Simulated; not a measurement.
Reaction (formal exchange of groups at a Zn–C bond): `F[CH2][ZnH]` + `OCCCCl` → `O[CH2][ZnH]` + `FCCCCl`

Computed with an electronic-structure code on PBE0-D4/def2-TZVP structures; ΔE is electronic, products minus reactants. CCSD(T)/CBS is the MP2 limit (def2-TZVPP, def2-QZVPP) plus CCSD(T) − MP2 in def2-TZVPP, frozen cores. Scalar relativity is left out up to krypton. One conformer a species, not always the lowest.

```csv
species,CCSD(T)/CBS(def2) energy (Eh)
`F[CH2][ZnH]`,-1917.98456
`OCCCCl`,-653.31988
`O[CH2][ZnH]`,-1893.96502
`FCCCCl`,-677.33911
```

Work out ΔE.

ΔE = (-1893.96502) + (-677.33911) − (-1917.98456) − (-653.31988) = 0.00031 Eh = +0.01 eV.

Largest T1 diagnostic among the species: 0.014.

In def2-TZVPP, CCSD(T) changes the Hartree–Fock value by −0.05 eV (the triples alone add −0.01 eV) and MP2 by −0.06 eV.

Wall times of runs on species here: CCSD(T)/def2-TZVPP single point (2 runs), 2.4 to 3.4 min each. They ran on 4 threads of Arm Neoverse V1 or Arm Neoverse V2. Shared hosts; development build.
